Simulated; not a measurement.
Reactions of `COC(F)[TeH]`.

Gas-phase electronic energies from the program, PBE0-D4/def2-TZVP geometries. CBS: MP2 limit from def2 TZ/QZ plus the TZ coupled-cluster correction, frozen cores. This one scheme is used for every species, atoms too. DFT in def2-TZVPP. Open shells (•) are unrestricted, without spin–orbit coupling. Spin–orbit coupling would lower the free atoms: a little for C, F, O; strongly for Te. def2 core potentials past Kr. Bonds to Ge, Se, Te are less sure, by a few kJ/mol each and by 10 to 20 or more in all where they break to atoms, as the def2 sets lack core-valence functions. Scalar relativity is left out up to krypton. One conformer a species, not always the lowest. Close contacts that the SMILES don't draw, and that count in the energies: Te···Al 2.86 Å in `[CH3][AlH][CH2][TeH]`.

| reaction | r2SCAN-D4 (kJ/mol) | CCSD(T)/CBS(def2) (kJ/mol) |
| --- | --- | --- |
| `COC(F)[TeH]` + `[SiH3][SeH]` → `[SeH][SiH2][TeH]` + `COCF` | -113 | -114 |
| `COC(F)[TeH]` + `[CH3][AlH][CH3]` → `[CH3][AlH][CH2][TeH]` + `COCF` | -42 | -48 |
| `COC(F)[TeH]` + `[NH2][Ge][OH]` → `C[O][Ge][NH2]` + `OC(F)[TeH]` | -4 | 2 |
| `COC(F)[TeH]` → 2 C• + F• + 5 H• + O• + Te• | 3488 | 3493 |
| `COC(F)[TeH]` + `CCl` → `COC(F)CCl` + H₂Te | -31 | -30 |
| `COC(F)[TeH]` + SiH₄ → `FC([SiH3])[TeH]` + CH₃OH | -19 | -29 |
| `COC(F)[TeH]` + H–F → `COC(F)F` + H₂Te | -33 | -14 |
| `COC(F)[TeH]` + SiH₄ → `[SiH3][TeH]` + `COCF` | -108 | -108 |
| `COC(F)[TeH]` + `[CH3][GeH3]` → `[GeH3][CH2][TeH]` + `COCF` | -5 | -16 |
| `COC(F)[TeH]` + NH₃ → `NC(F)[TeH]` + CH₃OH | 7 | 9 |

Largest T1 diagnostic: 0.014, for `C[O][Ge][NH2]`.

Wall-clock times of runs on species here (2 to 12 atoms): PBE0-D4/def2-TZVPP single point (22 runs), 0.15 to 3.7 s each on 2 to 4 threads; PBE0-D4/def2-TZVP vibrational analysis (19 runs), 1.2 s to 2.8 min each on 2 to 4 threads, plus one NVIDIA H100 GPU for one of the runs. They ran on various AMD EPYC, Arm Neoverse and Intel Xeon processors (where recorded). Some hosts and some GPUs were shared with other jobs. The program was a development build.
